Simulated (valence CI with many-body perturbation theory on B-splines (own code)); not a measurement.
**Fm27+: key properties**

Computed by configuration interaction combined with many-body perturbation theory (CI+MBPT): five valence electrons over a frozen Dirac-Fock core [Xe] 4f14, a basis of 7 s, 7 p, 8 d, 6 f, 4 g, 1 h functions for each j, with the one-electron correlation potential Σ1, the two-electron term Σ2, the three-electron term Σ3, Breit, model QED; selected CI, second order for the rest (own B-spline code, finite nucleus).

The last digits are not significant, and no measured levels were compared; by estimate large intervals hold to a few tenths of a per cent, small ones and those within an open d or f shell to about a per cent. Among the levels kept, up to 300 cm⁻¹ of a level comes from second order outside the variational space, and about a tenth of that is noise between levels of different J, which matters for small intervals. Only levels of the ground parity were solved; by the run's estimate the other parity begins above the list, which can be wrong where configurations are misplaced.

Levels are named by their leading jj configuration (3d3/2^4 stands for four electrons in 3d with j = 3/2), which in mixed levels can hold well under half, so a name can repeat and another be missing.

Rates and lifetimes use the calculated energies. Strong lines usually hold to 10 to 20 %, long lifetimes can be off by a factor of two.

(1) What is the ground level?

(2) What is the ionisation energy?

(3) How well does LS coupling describe the low levels?

Answers

(1) (5d3/2^4 5d5/2) J=5/2, composition 25 % 5d⁵ ⁴P + 25 % 5d⁵ ²D + 18 % 5d⁵ ²F, g = 1.287.

(2) 783.62 eV; NIST lists 782 ± 4 eV (theoretical).

(3) Among the lowest 20 levels the leading LS term, summed over configurations, holds 49 % on average. For single configurations the figures are 48 % in LS and 97 % in jj coupling. Terms mix most in the J = 5/2 level at 0 cm⁻¹, where the leading one holds 25 %.

Time and hardware: the run behind this needed 4.8 min of wall time on one thread of Arm Neoverse N1. The host was shared with other jobs, which can slow a run.
